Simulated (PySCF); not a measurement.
**`InChI=1S/C6H6BrF/c1-3-5(7)6(8)4-2/h1,4-6H,2H2/t5-,6+/m1/s1`**

Molfile (atoms numbered from 1):
```
C6H6BrF
     RDKit          3D

 14 13  0  0  0  0  0  0  0  0999 V2000
    3.2140   -0.5080    0.8920 C   0  0  0  0  0  0  0  0  0  0  0  0
    2.1319   -0.0143    0.7573 C   0  0  0  0  0  0  0  0  0  0  0  0
    0.8384    0.5700    0.5199 C   0  0  1  0  0  0  0  0  0  0  0  0
    1.0221    2.0419   -0.7885 Br  0  0  0  0  0  0  0  0  0  0  0  0
   -0.1640   -0.4643   -0.0276 C   0  0  1  0  0  0  0  0  0  0  0  0
   -0.2530   -1.4675    0.9152 F   0  0  0  0  0  0  0  0  0  0  0  0
   -1.5143    0.1379   -0.2893 C   0  0  0  0  0  0  0  0  0  0  0  0
   -2.5501   -0.0121    0.5137 C   0  0  0  0  0  0  0  0  0  0  0  0
    4.1573   -0.9404    1.0435 H   0  0  0  0  0  0  0  0  0  0  0  0
    0.4395    1.0285    1.4292 H   0  0  0  0  0  0  0  0  0  0  0  0
    0.2415   -0.9306   -0.9368 H   0  0  0  0  0  0  0  0  0  0  0  0
   -1.5742    0.7258   -1.1934 H   0  0  0  0  0  0  0  0  0  0  0  0
   -2.4888   -0.6070    1.4097 H   0  0  0  0  0  0  0  0  0  0  0  0
   -3.5010    0.4397    0.2931 H   0  0  0  0  0  0  0  0  0  0  0  0
  1  2  3  0
  2  3  1  0
  3  4  1  0
  3  5  1  0
  5  6  1  0
  5  7  1  0
  7  8  2  0
  1  9  1  0
  3 10  1  1
  5 11  1  6
  7 12  1  0
  8 13  1  0
  8 14  1  0
M  END
```

Level of theory: PySCF, TDDFT wB97X-D/aug-cc-pVDZ circular dichroism and optical rotation, one conformer, gas phase. Geometry: GFN2-xTB.

The molecule is flexible and this is one conformer; a measurement averages over conformers. The calculation is non-relativistic, which matters for the atoms heavier than Zn.

(1) Draw the ECD and absorption spectra from the lowest 16 states, each a Gaussian of half-width 0.3 eV at 1/e height.

Results:

(1) 
| E (eV) | λ (nm) | Δε (L mol⁻¹ cm⁻¹) | ε (L mol⁻¹ cm⁻¹) |
| --- | --- | --- | --- |
| 5.05 | 246 | -0.01 | 77.9 |
| 5.15 | 241 | -0.05 | 214 |
| 5.25 | 236 | -0.13 | 472 |
| 5.35 | 232 | -0.30 | 834 |
| 5.45 | 228 | -0.61 | 1190 |
| 5.55 | 223 | -1.11 | 1360 |
| 5.65 | 219 | -1.77 | 1280 |
| 5.75 | 216 | -2.39 | 1040 |
| 5.85 | 212 | -2.56 | 883 |
| 5.95 | 208 | -1.86 | 1050 |
| 6.05 | 205 | -0.22 | 1660 |
| 6.15 | 202 | +1.84 | 2570 |
| 6.25 | 198 | +3.33 | 3400 |
| 6.35 | 195 | +3.29 | 3710 |
| 6.45 | 192 | +1.42 | 3400 |
| 6.55 | 189 | -1.65 | 2720 |
| 6.65 | 186 | -4.63 | 2080 |
| 6.75 | 184 | -6.31 | 1880 |
| 6.85 | 181 | -5.86 | 2600 |
| 6.95 | 178 | -2.50 | 5110 |
| 7.05 | 176 | +4.99 | 10300 |
| 7.15 | 173 | +17.36 | 18000 |
| 7.25 | 171 | +32.33 | 26600 |
| 7.35 | 169 | +43.86 | 33000 |
| 7.45 | 166 | +45.33 | 35300 |
| 7.55 | 164 | +34.13 | 33800 |
| 7.65 | 162 | +13.71 | 30100 |
| 7.75 | 160 | -7.91 | 25500 |
| 7.85 | 158 | -22.10 | 20300 |

Δε uses R in velocity form, ε uses f in length form. Only the states computed contribute, so the short-wavelength end is incomplete.

Time and hardware: the PySCF run behind this (14 atoms in its input) took 3.1 min (wall time) on one thread of Arm Neoverse V1, with a peak memory of 1.2 GiB. The host was shared, so the time is rough.
